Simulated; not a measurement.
A made-up structure of C2H5BN (charge -1), singlet:

```csv
atom,x (Å),y (Å),z (Å)
B1,0.2557,1.7809,0.3648
C2,-0.1296,0.4637,-0.1476
N3,0.3179,-0.7252,0.3727
C4,-0.0461,-1.8559,-0.1080
H5,-0.1818,2.7959,-0.1480
H6,1.0138,1.9068,1.3050
H7,-0.8218,0.3556,-1.0054
H8,-0.7371,-1.9412,-0.9644
H9,0.6958,2.7579,0.7823
```

It is relaxed with PBE-D4/def2-SVPD and then PBE0-D4/def2-TZVPD. Atoms count as bonded within 1.22 times the sum of their covalent radii (H–H: 0.88 Å). The end point is not checked to be a true minimum.

**Question.** Does its bonding change? (Judge from chemistry; the calculation decides.)

**Answer.** The calculation gives: No: no bond forms or breaks.

Where it ends: The first stage lowers the energy by 4.45 eV in 20 steps. It ends as C₂H₅BN ([BH3][CH][N][CH]), total charge -1:
```tsv
atom	x (Å)	y (Å)	z (Å)
B1	0.2551	1.8712	0.5261
C2	0.0799	0.6829	-0.5440
N3	0.0066	-0.5587	-0.3161
C4	0.0775	-1.7694	-0.0595
H5	-0.7166	2.6281	0.4177
H6	0.3377	1.4303	1.6662
H7	-0.0094	0.9238	-1.6114
H8	-0.9289	-2.1853	0.1495
H9	1.2648	2.5155	0.2228
```

Labels in which every atom is bracketed show which atoms are joined, not bond orders.

For scale, one of the runs: PBE0-D4/def2-TZVPD relaxation, 193 basis functions, launched by `dft run in.yaml --threads 2 --pin off --events-out ev --progress --plain --max-ram 4352MiB`. The run took about 36 s on 2 CPU threads of an Arm Neoverse V1 (shared host).
